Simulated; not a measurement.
Cu I, 29 electrons, occupied as [Ar] 3d10 4s1. All-electron calculation, Dirac Kohn-Sham, BLYP, spin-unpolarised, spherical densities, point nucleus. Program: a radial shooting solver on a logarithmic mesh with Libxc functionals.

Unscreened Slater integrals over Kohn-Sham orbitals (cm^-1). Large and small components are both included.

integral          value
F0(4s1/2,4s1/2)   68099
F0(4s1/2,3d5/2)   87765
G2(4s1/2,3d5/2)   11076
F0(4s1/2,3d3/2)   87889
G2(4s1/2,3d3/2)   10838
F0(4s1/2,3p3/2)   90371
G1(4s1/2,3p3/2)  3974.4
F0(3d5/2,3d5/2)  201150
F2(3d5/2,3d5/2)   88400
F4(3d5/2,3d5/2)   54207
F0(3d5/2,3d3/2)  202240
F2(3d5/2,3d3/2)   88954
G2(3d5/2,3d3/2)   88866
G4(3d5/2,3d3/2)   54508
F0(3d5/2,3p3/2)  228050
F2(3d5/2,3p3/2)  103920
G1(3d5/2,3p3/2)  128250
G3(3d5/2,3p3/2)   76996
F0(3d3/2,3d3/2)  203350
F2(3d3/2,3d3/2)   89517
F0(3d3/2,3p3/2)  229430
F2(3d3/2,3p3/2)  104700
G1(3d3/2,3p3/2)  129170
G3(3d3/2,3p3/2)   77574
F0(3p3/2,3p3/2)  263920
F2(3p3/2,3p3/2)  131240

The calculation behind this took 0.15 s (wall time) on one thread (processor not recorded).
